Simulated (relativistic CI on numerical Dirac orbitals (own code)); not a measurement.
## Level scheme of Fm LXXXIX

These numbers are calculated, not measured: Dirac-Coulomb-Breit CI, separate exchange-only KLI orbitals for each configuration, QED by a radiative potential, unscaled Slater integrals (own radial code, finite nucleus).

Configurations in the expansion (outside the closed core [Ne]): 3s², 3s3p, 3p², 3s3d, 3d², 3p3d, 3p4s, 3s4s, 3d4s, 3s4p, 3s4d, 3s4f, 3s5s, 3s5p, 4s², 3s5d, 3s5f, 3s5g, 3s6s, 3s6p, 3s6d. Levels of other configurations are missing.

| No. | Configuration | Term | J | E (10³ cm⁻¹) | % | Landé g | Lifetime (s) |
| --- | --- | --- | --- | --- | --- | --- | --- |
| 1 | 3s² | ¹S | 0 | 0.0 | 99 |  |  |
| 2 | 3s3p | ³P° | 0 | 1886.8 | 100 |  |  |
| 3 | 3s3p | ³P° | 1 | 2087.9 | 69 | 1.304 | 2.36e-11 |
| 4 | 3p² | ³P | 0 | 4455.3 | 67 |  | 3.90e-12 |
| 5 | 3s3p | ³P° | 2 | 15116.9 | 100 | 1.470 | 4.80e-11 |
| 6 | 3s3p | ¹P° | 1 | 15560.0 | 69 | 1.132 | 1.93e-14 |
| 7 | 3p² | ¹D | 2 | 17399.2 | 43 | 1.107 | 3.22e-13 |
| 8 | 3p² | ³P | 1 | 17498.5 | 99 | 1.465 | 2.75e-14 |
| 9 | 3s3d | ³D | 1 | 17637.0 | 99 | 0.486 | 3.20e-14 |
| 10 | 3s3d | ³D | 2 | 17900.4 | 47 | 1.109 | 1.57e-14 |
| 11 | 3p3d | ³F° | 2 | 19641.9 | 75 | 0.734 | 9.64e-12 |
| 12 | 3p3d | ³D° | 1 | 20099.3 | 51 | 0.806 | 2.61e-14 |
| 13 | 3s3d | ³D | 3 | 20302.4 | 100 | 1.306 | 7.70e-13 |
| 14 | 3s3d | ¹D | 2 | 20502.2 | 65 | 1.037 | 4.44e-13 |
| 15 | 3p3d | ³P° | 2 | 22562.5 | 48 | 1.264 | 7.14e-13 |
| 16 | 3p3d | ³F° | 3 | 22609.5 | 47 | 1.085 | 8.70e-13 |
| 17 | 3p² | ³P | 2 | 30804.3 | 66 | 1.303 | 1.31e-14 |
| 18 | 3p² | ¹S | 0 | 31043.0 | 67 |  | 1.33e-14 |
| 19 | 3p3d | ³D° | 2 | 33057.6 | 53 | 1.031 | 1.51e-14 |
| 20 | 3p3d | ³F° | 3 | 33168.3 | 52 | 1.049 | 1.59e-14 |
| 21 | 3p3d | ³P° | 1 | 33178.9 | 56 | 1.057 | 1.49e-14 |
| 22 | 3p3d | ³P° | 0 | 33180.0 | 100 |  | 1.48e-14 |
| 23 | 3d² | ³F | 2 | 35447.6 | 70 | 0.762 | 1.77e-14 |
| 24 | 3p3d | ³F° | 4 | 35590.2 | 100 | 1.224 | 2.76e-14 |
| 25 | 3p3d | ¹D° | 2 | 35725.1 | 44 | 1.197 | 2.54e-14 |
| 26 | 3d² | ³P | 0 | 35780.2 | 64 |  | 1.68e-14 |
| 27 | 3p3d | ³D° | 3 | 35928.4 | 68 | 1.202 | 2.56e-14 |
| 28 | 3p3d | ¹P° | 1 | 36085.0 | 62 | 1.061 | 2.42e-14 |
| 29 | 3d² | ³F | 3 | 38065.8 | 100 | 1.057 | 3.43e-14 |
| 30 | 3d² | ³P | 2 | 38202.8 | 50 | 1.146 | 3.28e-14 |
| 31 | 3d² | ¹G | 4 | 38234.0 | 77 | 1.031 | 3.59e-14 |
| 32 | 3d² | ³P | 1 | 38280.0 | 100 | 1.477 | 3.22e-14 |
| 33 | 3d² | ³F | 4 | 40784.0 | 77 | 1.167 | 4.18e-13 |
| 34 | 3d² | ¹D | 2 | 40915.1 | 48 | 1.181 | 3.61e-13 |
| 35 | 3d² | ¹S | 0 | 41239.1 | 64 |  | 2.76e-13 |
| 36 | 3s4s | ³S | 1 | 55489.2 | 100 | 1.972 | 3.00e-15 |
| 37 | 3s4s | ¹S | 0 | 55689.8 | 100 |  | 3.08e-15 |
| 38 | 3s4p | ³P° | 0 | 56456.7 | 100 |  | 1.06e-14 |
| 39 | 3s4p | ³P° | 1 | 56471.0 | 67 | 1.305 | 3.49e-15 |
| 40 | 3p4s | ³P° | 0 | 57704.3 | 100 |  | 3.94e-15 |
| 41 | 3p4s | ³P° | 1 | 57717.5 | 67 | 1.305 | 3.40e-15 |
| 42 | 3s4p | ³P° | 2 | 61826.4 | 100 | 1.480 | 1.87e-14 |
| 43 | 3s4p | ¹P° | 1 | 61882.4 | 67 | 1.156 | 6.20e-15 |
| 44 | 3s4d | ³D | 1 | 62743.2 | 100 | 0.490 | 2.60e-15 |
| 45 | 3s4d | ³D | 2 | 62751.1 | 61 | 1.081 | 2.60e-15 |
| 46 | 3s4d | ³D | 3 | 63888.1 | 100 | 1.316 | 2.24e-15 |
| 47 | 3s4d | ¹D | 2 | 63909.6 | 61 | 1.055 | 2.24e-15 |
| 48 | 3s4f | ³F° | 2 | 64382.3 | 100 | 0.656 | 1.04e-15 |
| 49 | 3s4f | ³F° | 3 | 64415.4 | 67 | 1.037 | 1.03e-15 |
| 50 | 3s4f | ³F° | 4 | 64878.4 | 100 | 1.234 | 1.09e-15 |
| 51 | 3s4f | ¹F° | 3 | 64948.4 | 67 | 1.018 | 1.10e-15 |
| 52 | 3p4s | ³P° | 2 | 71013.6 | 100 | 1.475 | 4.26e-15 |
| 53 | 3p4s | ¹P° | 1 | 71068.5 | 67 | 1.136 | 2.49e-15 |
| 54 | 3d4s | ³D | 1 | 73252.4 | 100 | 0.470 | 2.89e-15 |
| 55 | 3d4s | ³D | 2 | 73266.7 | 61 | 1.075 | 2.90e-15 |
| 56 | 3d4s | ³D | 3 | 75947.3 | 100 | 1.309 | 3.10e-15 |
| 57 | 3d4s | ¹D | 2 | 75977.1 | 61 | 1.039 | 3.16e-15 |
| 58 | 3s5s | ³S | 1 | 79886.2 | 100 | 1.975 | 3.88e-15 |
| 59 | 3s5s | ¹S | 0 | 79958.6 | 100 |  | 4.06e-15 |
| 60 | 3s5p | ³P° | 0 | 80358.2 | 100 |  | 6.98e-15 |
| 61 | 3s5p | ³P° | 1 | 80362.9 | 67 | 1.309 | 4.08e-15 |
| 62 | 3s5p | ³P° | 2 | 83039.2 | 100 | 1.484 | 1.71e-14 |
| 63 | 3s5p | ¹P° | 1 | 83058.8 | 67 | 1.163 | 7.24e-15 |
| 64 | 3s5d | ³D | 1 | 83484.2 | 100 | 0.497 | 3.39e-15 |
| 65 | 3s5d | ³D | 2 | 83488.3 | 61 | 1.085 | 3.39e-15 |
| 66 | 3s5d | ³D | 3 | 84072.3 | 100 | 1.320 | 3.07e-15 |
| 67 | 3s5d | ¹D | 2 | 84083.3 | 61 | 1.061 | 3.06e-15 |
| 68 | 3s5f | ³F° | 2 | 84317.2 | 100 | 0.662 | 1.97e-15 |
| 69 | 3s5f | ³F° | 3 | 84328.7 | 64 | 1.039 | 1.96e-15 |
| 70 | 3s5f | ³F° | 4 | 84573.5 | 100 | 1.238 | 2.09e-15 |

Energies count from the lowest computed level; ° marks odd parity; lifetimes are radiative, by E1, M1, E2, M2 decay to levels of this space only; some are left blank where a channel outside the calculation adds to the decay or the decay crosses a small, uncertain gap.

The mean weight of the leading LS term, summed over parents, in these 70 levels is 78 %, and that of the leading jj configuration (from the same eigenvectors) 99 %, so jj coupling describes them better and the LS labels are nominal.

At this charge energies of transitions that change n are usually good to better than 1 %, and those within a shell (Δn = 0) to a few per cent.

LS names give the leading component of a level, which can be under half, so a name can repeat, a term be missing and a line seem to break the LS rules.

Run time: the run behind this needed 1.9 s on one thread (processor not recorded).
